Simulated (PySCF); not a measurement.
## Calculated NMR data

- GIAO PBE0/pcSseg-1 shieldings
- GFN2-xTB structure
- run in PySCF
- fast rotation and ring inversion assumed for equivalent nuclei, no solvent, a single conformation, relativity neglected

References, each an isolated molecule treated in the same way: ¹H and ¹³C against TMS. Splittings of carbon signals by F and P are missing where no couplings were computed. Where no couplings were computed, multiplicities follow the n + 1 count of equivalent neighbours, and m marks all less simple cases (inequivalent or close neighbours, rings, F or P nearby). Shifts are as computed. Against solution values, carbons near 30 ppm lie about +3 ppm off and those near 130 ppm about +5 ppm. Of 1211 compounds with measured shifts, 218 miss one by over three times the rms of a fit or turn the order of signals round; such compounds aren't used in these exercises.

Compound 1 (C$_{6}$H$_{14}$NOP). ¹H NMR (400 MHz, computed): δ 4.25 (m, 2H), 4.18 (m, 2H), 3.10 (m, 3H), 1.56 (m, 2H), 1.42 (m, 2H), 1.25 (m, 3H). ¹³C{¹H} NMR (computed): δ 67.7, 33.5, 33.2, 20.1. Structure: SMILES CN=P1(C)CCOCC1.

Compound 2 (C$_{3}$H$_{6}$F$_{3}$NSi$_{3}$). ¹H NMR (400 MHz, computed): δ 5.03 (m, 2H), 4.94 (m, 2H), 0.90 (m, 1H), 0.83 (m, 1H). ¹³C{¹H} NMR (computed): δ 141.4 (C), 120.3 (C), -7.9 (CH2). Structure: SMILES N#C[Si]1(C(F)(F)F)[SiH2]C[SiH2]1.

Compound 3 (CH$_{8}$F$_{2}$Si$_{3}$). ¹H NMR (400 MHz, computed): δ 6.73 (m, 1H), 4.00 (m, 1H), 3.65 (d, 6H). ¹³C{¹H} NMR (computed): δ 129.7. Structure: `FC(F)[SiH]([SiH3])[SiH3]`.

Cost: 3 timed runs behind this (PBE0/pcSseg-1 NMR shielding; inputs of 14 to 23 atoms) needed 35 to 49 s of wall time each, on one thread of various Arm Neoverse processors. The hosts were shared, so the times are rough.
